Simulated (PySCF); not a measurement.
## Vertical ionisation of several complexes

Computed with PySCF 2.14.0, PBE0, def2-SVP on the ligands and scalar-relativistic core potentials on the metal (def2; Stuttgart 1997 for actinides; CRENBL for Ra), no spin-orbit coupling, vacuum. One electron is taken off at the relaxed geometry; the lower of the one or two spin states computed is given. Charges are Mulliken's.

```csv
compound,state,point group,M–first ligand (Å),ionisation energy (eV),−ε(HOMO) (eV),state after,change of charge on M (e),spin on M after (e)
[Hg(CH3)3]−,singlet,C3,2.271,2.47,0.67,doublet,0.15,0.07
[YF4]−,singlet,Td,2.051,7.23,4.99,doublet,0.28,-0.10
[BiH4]−,singlet,C2v,1.967,1.50,-0.56,doublet,-0.01,-0.19
[Bi(NH2)4]−,singlet,C2v,2.294,2.08,0.29,doublet,0.11,-0.06
[YbSF]−,singlet,Cs,2.472,1.56,-0.03,doublet,0.65,0.15
```

Task: What follows for compound [ThON]−, state singlet, point group Cs, M–first ligand (Å) 1.964?

Result: ionisation energy (eV): 1.07, −ε(HOMO) (eV): -0.57, state after: doublet, change of charge on M (e): 0.89, spin on M after (e): 0.18.

One start shape was tried for each compound. Distances are means of the shortest metal–ligand contacts. Small gap, closed shell not tested for a spin-broken solution: [ThON]−. Open shells may have lower solutions than those found. Not shown here to be minima: [Hg(CH3)3]−.

Timing: 20 timed runs behind this (inputs of 3 to 13 atoms) took 0.5 to 94 s of wall time each (median 8.8 s), on 2 threads of various AMD EPYC, Arm Neoverse and Intel Xeon processors. The hosts were shared, so the times are rough.
